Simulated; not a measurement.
Species: Pu XLIII. Configuration: [Kr] 4d10 4f6. Calculated with a radial shooting solver on a logarithmic mesh with Libxc functionals: non-relativistic Kohn-Sham, TPSS, spin-polarised, spherical densities, point nucleus; open shells are filled with parallel spins first (spin-orbit coupling, left out, can overturn this in heavy ions); meta-GGA in the generalised Kohn-Sham scheme; relativity is left out, which matters for an element this heavy.

Unscreened Slater integrals over Kohn-Sham orbitals (eV). They are taken over the spin-up orbitals.

integral    value
F0(4f,4f)  82.641
F2(4f,4f)  44.251
F4(4f,4f)  29.002
F6(4f,4f)  21.261
F0(4f,4d)  77.965
F2(4f,4d)  38.812
F4(4f,4d)  25.152
G1(4f,4d)  39.053
G3(4f,4d)  27.157
G5(4f,4d)  20.019
F0(4f,4p)  76.451
F2(4f,4p)  38.002
G2(4f,4p)  28.457
G4(4f,4p)  21.228
F0(4f,4s)  76.016
G3(4f,4s)  23.630
F0(4d,4d)  75.304
F2(4d,4d)  38.576
F4(4d,4d)  26.261
F0(4d,4p)  73.955
F2(4d,4p)  37.998
G1(4d,4p)  46.222
G3(4d,4p)  29.870
F0(4d,4s)  73.532
G2(4d,4s)  35.231
F0(4p,4p)  72.922
F2(4p,4p)  38.221
F0(4p,4s)  72.529
G1(4p,4s)  48.955
F0(4s,4s)  72.189

Derived for the open shells (J is the average intra-shell exchange parameter used in DFT+U). 4f: F4/F2 = 0.655, F6/F2 = 0.480, J = (286 F2 + 195 F4 + 250 F6)/6435 = 3.672 eV.

Cost: the calculation behind this needed 0.14 s on one thread (processor not recorded).
